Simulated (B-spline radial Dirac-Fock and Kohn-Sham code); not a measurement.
## X-ray lines that fill the 2s vacancy in Bh³⁺

System: Bh³⁺, configuration [Rn] 5f14 6d4 (predicted ground configuration).

Model: independent-particle rates on relativistic LDA orbitals of the hole state (multipoles up to L = 3, Coulomb Auger matrix elements, transition energies from Dirac-Fock). Program: a radial finite-basis atomic code.

| line | multipole | energy (eV) | width (meV) | share (%) |
| --- | --- | --- | --- | --- |
| L1-L3 | E1 | 9327.8 | 729 | 13.2 |
| L1-M2 | E1 | 25254.0 | 2060 | 37.4 |
| L1-M3 | E1 | 27249.5 | 1050 | 18.9 |
| L1-M4 | E2 | 27984.6 | 131 | 2.37 |
| L1-M5 | E2 | 28341.4 | 192 | 3.47 |
| L1-N2 | E1 | 31470.5 | 578 | 10.5 |
| L1-N3 | E1 | 32032.5 | 377 | 6.82 |
| L1-N4 | E2 | 32388.2 | 25.3 | 0.458 |
| L1-N5 | E2 | 32483.4 | 40.9 | 0.741 |
| L1-N6 | E3 | 32952.4 | 0.710 | 0.0129 |
| L1-N7 | E3 | 32979.2 | 0.843 | 0.0153 |
| L1-O2 | E1 | 33246.8 | 162 | 2.94 |
| L1-O3 | E1 | 33398.6 | 110 | 1.98 |
| L1-O4 | E2 | 33546.2 | 5.62 | 0.102 |
| L1-O5 | E2 | 33568.6 | 9.20 | 0.166 |
| L1-P2 | E1 | 33711.8 | 32.4 | 0.586 |
| L1-P3 | E1 | 33741.0 | 19.7 | 0.357 |

The listed lines hold 100.0 % of the radiative rate. The radiative width is 5.52 eV in the length form and 5.58 eV in the velocity form; the two differ because the transition energies are not eigenvalue differences of the potential that gave the orbitals.

Values without a named source are computed, but for edge energies of neutral atoms, which are taken from tables.
